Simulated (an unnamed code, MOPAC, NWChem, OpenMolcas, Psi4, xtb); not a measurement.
A ladder of methods for C2H4AlCl (SMILES C=[CH][AlH][Cl])

The runs start from one conformer, not always the lowest.

C2H4AlCl, singlet, SMILES `C=[CH][AlH][Cl]`. Each level relaxes the structure for itself.

Each level gives the zero-point energy at each level's own minimum (kJ/mol). The values are calculated.

```json
{"level": "MNDOD", "kind": "semi-empirical", "program": "MOPAC", "value (kJ/mol)": "138.4"}
{"level": "PM7", "kind": "semi-empirical", "program": "MOPAC", "value (kJ/mol)": "132.2"}
{"level": "PM7-HH", "kind": "semi-empirical", "program": "MOPAC", "value (kJ/mol)": "132.7"}
{"level": "GFN1-xTB", "kind": "semi-empirical", "program": "xtb", "value (kJ/mol)": "124.5"}
{"level": "HF/3-21G", "kind": "Hartree–Fock", "program": "OpenMolcas", "value (kJ/mol)": "141.8"}
{"level": "HF/6-31G* (spherical functions)", "kind": "Hartree–Fock", "program": "NWChem", "value (kJ/mol)": "141.4"}
{"level": "HF/6-31G* (Cartesian functions)", "kind": "Hartree–Fock", "program": "OpenMolcas", "value (kJ/mol)": "141.5"}
{"level": "BP86/def2-SVP (density fitting)", "kind": "GGA", "program": "Psi4", "value (kJ/mol)": "127.9"}
{"level": "PBE0-D4/def2-TZVP", "kind": "global hybrid", "program": "unnamed code", "value (kJ/mol)": "132.3"}
```

Harmonic and unscaled. The values span 124.5 to 141.8 kJ/mol.

Cost: 9 timed runs behind this (inputs of 8 atoms). Among them: Psi4, 4 min on one thread. Some hosts were shared with other jobs.
